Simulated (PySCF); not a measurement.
Isomers of C8H18N2. Method used: PBE0-D3(BJ)/def2-SVP geometry optimisation, gas phase in PySCF 2.14.0. One conformer each; no zero-point energy, no entropy. No frequencies were run at this level. Point groups hold within 0.08 Å.

**Question.** Order them by energy at this level, lowest first, and give relative energies in kcal/mol.
A. `[CH3:1][NH:2][N:3]([CH:4]1[CH2:5][CH2:6]1)[C:7]([CH3:8])([CH3:9])[CH3:10]` with C1–N2–N3–C4 -97°, N2–N3–C4–C5 75°
B. `[CH3:1][CH2:2][C@@H:3]([CH3:4])[N:5]1[CH2:6][CH2:7][CH2:8][N:9]1[CH3:10]` with C1–C2–C3–C4 175°, C2–C3–N5–C6 -62°, C3–N5–C6–C7 -143°, N5–C6–C7–C8 31°, C6–C7–C8–N9 -38°, C7–C8–N9–C10 -90°
C. `[CH3:1][CH2:2][C@H:3]([CH3:4])[N:5]([NH:6][CH3:7])[CH:8]1[CH2:9][CH2:10]1` with C1–C2–C3–C4 -171°, C2–C3–N5–N6 69°, C3–N5–N6–C7 -141°, C3–N5–C8–C9 142°

**Answer.** B (0.0), C (17.4), A (19.1).

As drawn, the highest has a three-membered ring and an N–H bond, which the lowest lacks. Neighbours under 2.5 kcal/mol apart (CC[C@H](C)N(NC)C1CC1 and CNN(C1CC1)C(C)(C)C) can change places with a better method, another conformer or zero-point energy.

```
              SMILES      E (Eh)  E rel (kcal/mol)  dipole (D)  point group       A, B, C (MHz)
 CC[C@@H](C)N1CCCN1C  -424.36294               0.0        1.00           C1  1911, 948.8, 907.1
CC[C@H](C)N(NC)C1CC1  -424.33514              17.4        1.23           C1  1476, 997.0, 909.8
  CNN(C1CC1)C(C)(C)C  -424.33257              19.1        1.07           C1   1582, 1205, 855.5
```

**Question.** How do the relative energies change in single points at PBE0/pcSseg-1 (no added dispersion term) on the same geometries?

**Answer.** 
| SMILES | PBE0-D3(BJ)/def2-SVP (kcal/mol) | PBE0/pcSseg-1 (kcal/mol) | shift |
| --- | --- | --- | --- |
| CC[C@@H](C)N1CCCN1C | 0.0 | 0.0 | 0.0 |
| CC[C@H](C)N(NC)C1CC1 | 17.4 | 17.2 | -0.2 |
| CNN(C1CC1)C(C)(C)C | 19.1 | 18.7 | -0.4 |

Each column counts from its own lowest isomer. The order is unchanged; the largest shift is 0.4 kcal/mol.

Wall times with 28 atoms in the input: PBE0/pcSseg-1 NMR shielding (3 runs), 68 s to 2 min each; PBE0-D3(BJ)/def2-SVP geometry optimisation (3 runs), 4.3 to 6.7 min each. They ran on one thread of Arm Neoverse N1 or Arm Neoverse V2. The times give a sense of scale, and aren't a controlled comparison. The hosts were shared, so the times are rough.
